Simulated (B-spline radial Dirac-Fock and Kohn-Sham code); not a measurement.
Electron momentum distribution of Np¹⁶⁺: Compton profiles

System: the Np¹⁶⁺ ion in the configuration [Xe] 4f14 5d9.

Input file task.json (cfg lists n, l and occupation; rrms is the nuclear radius in fm):

```json
{"items": [{
  "Z": 93,
  "q": 16,
  "cfg": [[1, 0, 2], [2, 0, 2], [2, 1, 6], [3, 0, 2], [3, 1, 6], [3, 2, 10], [4, 0, 2], [4, 1, 6], [4, 2, 10], [4, 3, 14], [5, 0, 2], [5, 1, 6], [5, 2, 9]],
  "A": 237,
  "rrms": 5.7436,
  "do": ["scatter"],
  "s": [0.0, 0.04, 0.06, 0.07, 0.09, 0.12, 0.15, 0.19, 0.23, 0.3, 0.38, 0.48, 0.61, 0.77, 0.97, 1.23, 1.57, 1.98, 2.52, 3.19, 4.04, 5.12],
  "pz": [0, 0.1, 0.14, 0.2, 0.28, 0.4, 0.57, 0.8, 1.1, 1.6, 2.3, 3.2, 4.6, 6.5, 9.2, 13.0, 18.0, 26.0, 37.0, 52.0, 74.0],
  "hv_scatter": [1000, 5000, 8047.8, 10000, 17479.3, 50000, 200000, 500000]
}]}
```

Run with: `python xray_run.py task.json out`

Calculated with a radial B-spline solver, using the impulse approximation on Dirac-Fock densities. pz is in atomic units of momentum; subshell profiles are per electron, for a selection of subshells; open shells are spread over both j values by their weights.

| pz | J total | J 2p3/2 | J 4p3/2 | J 4f7/2 | J 5d5/2 |
| --- | --- | --- | --- | --- | --- |
| 1.6 | 4.783 | 0.0150 | 0.0774 | 0.0466 | 0.128 |
| 2.3 | 4.264 | 0.0150 | 0.0749 | 0.0466 | 0.112 |
| 3.2 | 3.460 | 0.0150 | 0.0680 | 0.0464 | 0.0728 |
| 4.6 | 2.543 | 0.0150 | 0.0499 | 0.0452 | 0.0214 |
| 6.5 | 1.921 | 0.0150 | 0.0240 | 0.0397 | 0.00674 |
| 9.2 | 1.256 | 0.0148 | 0.00739 | 0.0267 | 0.00528 |
| 13 | 0.7033 | 0.0142 | 0.00570 | 0.0116 | 0.00125 |
| 18 | 0.3864 | 0.0127 | 0.00301 | 0.00319 | 0.000470 |
| 26 | 0.1773 | 0.00932 | 0.000499 | 0.000403 | 0.000333 |
| 37 | 0.07498 | 0.00496 | 0.000374 | 3.09e-05 | 8.73e-05 |
| 52 | 0.02992 | 0.00177 | 0.000182 | 1.65e-06 | 1.19e-05 |
| 74 | 0.01125 | 0.000391 | 4.05e-05 | < 1e-6 | < 1e-6 |

Problem. What is the peak value J(0), and which subshell contributes most to it?

Solution. J(0) = 5.214. The 5d5/2 subshell gives the largest part, 14 %.

Mean momentum ⟨p⟩ by subshell (a.u.): 1s1/2 114, 2s1/2 40.4, 2p1/2 52.3, 2p3/2 41.9, 3s1/2 20.0, 3p1/2 23.8, 3p3/2 20.6, 3d3/2 24.8, 3d5/2 23.8, 4s1/2 10.7, 4p1/2 12.1, 4p3/2 10.8, 4d3/2 12.1, 4d5/2 11.7, 4f5/2 12.8, 4f7/2 12.6, 5s1/2 5.46, 5p1/2 5.91, 5p3/2 5.38, 5d3/2 5.65, 5d5/2 5.50.
